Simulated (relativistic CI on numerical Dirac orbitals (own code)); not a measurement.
Line list: Electric-dipole lines, Ac XLVI

These numbers are calculated, not measured: Dirac-Coulomb-Breit CI, KLI orbitals optimised for each configuration, model QED, unscaled Slater integrals (own radial code, finite nucleus).

Configuration list (outside the closed core [Ar] 3d10): 4s²4p⁶4d⁸, 4s²4p⁶4d⁷4f, 4s²4p⁵4d⁹, 4s²4p⁵4d⁸4f, 4s4p⁶4d⁹, 4s4p⁶4d⁸4f, 4s²4p⁶4d⁷5s, 4s²4p⁶4d⁶4f5s, 4s²4p⁶4d⁷5p, 4s²4p⁵4d⁸5s, 4s²4p⁶4d⁷5f, 4p⁶4d⁹4f, 4s²4p⁶4d⁶5s5p, 4s4p⁶4d⁷4f5s, 4s²4p⁵4d⁸5d, 4s²4p⁶4d⁷6p, 4s4p⁶4d⁸5p, 4s²4p⁶4d⁷6f, 4s²4p⁵4d⁸5g, 4p⁶4d⁹5p, 4s²4p⁵4d⁸6s, 4p⁶4d⁸4f5s, 4s²4p⁶4d⁷7p, 4p⁶4d¹⁰, 4p⁵4d¹⁰4f, 4p⁶4d⁹5s, 4p⁵4d¹⁰5s, 4p⁵4d⁹4f5s. Double excitations out of closed p, d and f shells are left out; levels of such configurations are missing from the list, as are those of other unlisted configurations, and high levels can miss mixing partners. These lack a partner that the ground configuration has and come out too high: 4s²4p⁵4d⁸5d, 4s²4p⁵4d⁸5g, 4s²4p⁵4d⁸6s.

```csv
λ vac (nm),Lower,Upper,A (s⁻¹),gf,Branching (%)
2.5057,4s²4p⁶4d⁸ ³F3 [4],4s²4p⁵4d⁹ ¹F°3 [228],2.93e+12,1.93e+00,25.0
2.5460,4s²4p⁶4d⁸ ¹G4 [7],4s²4p⁵4d⁹ ¹F°3 [228],7.76e+12,5.28e+00,66.4
2.5492,4s²4p⁶4d⁸ ³P2 [5],4s²4p⁵4d⁹ ³P°2 [226],4.40e+12,2.15e+00,38.1
2.6156,4s²4p⁶4d⁸ ³F2 [8],4s²4p⁵4d⁹ ³F°2 [267],6.26e+12,3.21e+00,99.8
3.3633,4s²4p⁶4d⁸ ³F4 [1],4s²4p⁶4d⁷4f ¹F°3 [159],1.29e+12,1.53e+00,17.6
3.3879,4s²4p⁶4d⁸ ³F3 [4],4s²4p⁶4d⁷4f ³D°3 [209],1.61e+12,1.94e+00,23.7
3.3958,4s²4p⁶4d⁸ ³F4 [1],4s²4p⁶4d⁷4f ³D°3 [155],6.46e+12,7.82e+00,89.3
3.3995,4s²4p⁶4d⁸ ¹D2 [2],4s²4p⁶4d⁷4f ¹D°2 [163],7.43e+12,6.44e+00,100.0
3.4079,4s²4p⁶4d⁸ ³F3 [4],4s²4p⁶4d⁷4f ³F°3 [207],3.00e+12,3.66e+00,44.3
3.4080,4s²4p⁶4d⁸ ¹D2 [2],4s²4p⁶4d⁷4f ¹F°3 [159],6.06e+12,7.39e+00,82.4
3.4094,4s²4p⁶4d⁸ ³P1 [6],4s²4p⁶4d⁷4f ³P°1 [215],4.37e+12,2.28e+00,60.7
3.4106,4s²4p⁶4d⁸ ³P2 [5],4s²4p⁶4d⁷4f ³D°2 [212],3.91e+12,3.41e+00,54.8
3.4109,4s²4p⁶4d⁸ ³F4 [1],4s²4p⁶4d⁷4f ³G°5 [152],6.76e+12,1.30e+01,100.0
3.4119,4s²4p⁶4d⁸ ³P0 [3],4s²4p⁶4d⁷4f ¹P°1 [182],7.08e+12,3.71e+00,95.7
3.4122,4s²4p⁶4d⁸ ³F4 [1],4s²4p⁶4d⁷4f ³F°4 [150],6.84e+12,1.08e+01,100.0
3.4129,4s²4p⁶4d⁸ ¹D2 [2],4s²4p⁶4d⁷4f ¹P°1 [158],6.91e+12,3.62e+00,98.7
3.4180,4s²4p⁶4d⁸ ¹G4 [7],4s²4p⁶4d⁷4f ¹H°5 [214],6.95e+12,1.34e+01,100.0
3.4261,4s²4p⁶4d⁸ ³F3 [4],4s²4p⁶4d⁷4f ³D°2 [206],4.11e+12,3.61e+00,63.3
3.4331,4s²4p⁶4d⁸ ³P1 [6],4s²4p⁶4d⁷4f ³D°2 [212],2.76e+12,2.44e+00,38.6
3.4359,4s²4p⁶4d⁸ ³P2 [5],4s²4p⁶4d⁷4f ³D°3 [209],5.18e+12,6.41e+00,76.1
3.4368,4s²4p⁶4d⁸ ³F3 [4],4s²4p⁶4d⁷4f ³G°4 [205],5.91e+12,9.41e+00,90.0
3.4483,4s²4p⁶4d⁸ ³F2 [8],4s²4p⁶4d⁷4f ³G°3 [222],6.68e+12,8.34e+00,100.0
3.4549,4s²4p⁶4d⁸ ¹G4 [7],4s²4p⁶4d⁷4f ¹G°4 [211],5.60e+12,9.01e+00,87.0
3.4830,4s²4p⁶4d⁸ ¹G4 [7],4s²4p⁶4d⁷4f ³F°3 [207],2.92e+12,3.72e+00,43.1
3.6566,4s²4p⁶4d⁸ ³F2 [8],4s²4p⁶4d⁷4f ³F°2 [221],3.05e+12,3.06e+00,99.2
4.0315,4s²4p⁶4d⁷4f ⁵H°7 [29],4s²4p⁵4d⁸4f ³H6 [314],1.99e+12,6.30e+00,70.0
4.0387,4s²4p⁶4d⁷4f ⁵I°8 [26],4s²4p⁵4d⁸4f ⁵H7 [308],2.43e+12,8.90e+00,82.6
4.0406,4s²4p⁶4d⁷4f ³I°7 [16],4s²4p⁵4d⁸4f ³H6 [289],2.33e+12,7.43e+00,83.3
4.0473,4s²4p⁶4d⁷4f ⁵H°6 [15],4s²4p⁵4d⁸4f ³G5 [285],1.36e+12,3.66e+00,62.3
4.2841,4s²4p⁶4d⁷4f ⁵H°6 [15],4s²4p⁵4d⁸4f ⁵H6 [253],1.13e+12,4.03e+00,79.2
```

Terms are leading LS components. Brackets give the number of a level in order of energy, since labels repeat. The list gives strong lines, with weight on those to low levels, without lines whose two gauges differ by over a factor of 2.5, among the lowest 400 of 5120 levels, so that lines to higher ones, which can be the strongest, are missing. Levels whose partners in the same complex of configurations lie outside the list can be far off, and so can their lines. Rates are taken at the computed energies, electric ones in the length gauge.

At this charge energies of transitions that change n are usually good to better than 1 %, and those within a shell (Δn = 0) to a few per cent.

LS names give the leading component of a level, which can be under half, so a name can repeat, a term be missing and a line seem to break the LS rules.

The run behind this took 4.3 s (wall time) on one thread of Intel Xeon 6975P-C (Granite Rapids). The host was shared with other jobs.
